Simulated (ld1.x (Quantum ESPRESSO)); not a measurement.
Scattering properties, TM potential for hydrogen (H)

```json
{
 "Element": "hydrogen",
 "Generator": "ld1.x (Quantum ESPRESSO) 7.5",
 "Type": "norm-conserving Troullier–Martins (Kleinman–Bylander form)",
 "Functional": "PBEsol",
 "Relativity": "scalar-relativistic",
 "Frozen core": "none",
 "Valence charge": "1",
 "Reference configuration": "1s1",
 "Partial waves": "1s (bound): rc 1.00 bohr; 2p channel at -0.2 Ry: rc 1.05 bohr",
 "Local potential": "all-electron potential smoothed inside 0.95 bohr (lloc = -1)",
 "Core correction": "none"
}
```

The phase is arctan(r·u′/u) with u = r·R(r), unwrapped; energies in Ry, scanned from -2 to 5 Ry. A pole is an energy at which the radial function vanishes at the test radius. The pseudo phase is shifted by a multiple of π to meet the all-electron one at the reference energy, and phase errors are pseudo minus all-electron; the curves can meet again beyond the range given. Levels narrower than the energy grid can be missing from the lists of poles.

For each channel, where are the poles, and over which energies does the pseudopotential scatter like the atom?

```json
{"channel": "s", "radius (bohr)": "1.16", "reference energy (Ry)": "-0.47", "poles, all-electron": "3.59", "poles, pseudo": "3.61", "unbroken range about the reference energy with phases within 0.05 rad": "the whole range", "phase error 1 Ry above the reference energy (rad)": "+0.001"}
{"channel": "p", "radius (bohr)": "1.16", "reference energy (Ry)": "-0.20", "poles, all-electron": "none", "poles, pseudo": "none", "unbroken range about the reference energy with phases within 0.05 rad": "the whole range", "phase error 1 Ry above the reference energy (rad)": "+0.000"}
```

Phases in the p channel:

| E (Ry) | all-electron | pseudo |
| --- | --- | --- |
| -2.00 | 1.131 | 1.131 |
| -1.52 | 1.106 | 1.106 |
| -1.04 | 1.077 | 1.077 |
| -0.56 | 1.044 | 1.044 |
| -0.08 | 1.004 | 1.004 |
| 0.40 | 0.957 | 0.957 |
| 0.88 | 0.899 | 0.899 |
| 1.36 | 0.828 | 0.828 |
| 1.84 | 0.739 | 0.739 |
| 2.32 | 0.625 | 0.625 |
| 2.80 | 0.478 | 0.478 |
| 3.28 | 0.293 | 0.294 |
| 3.76 | 0.069 | 0.070 |
| 4.24 | -0.180 | -0.180 |
| 4.72 | -0.428 | -0.427 |

Time and hardware: the calculation behind this took 0.16 s on one thread (processor not recorded).
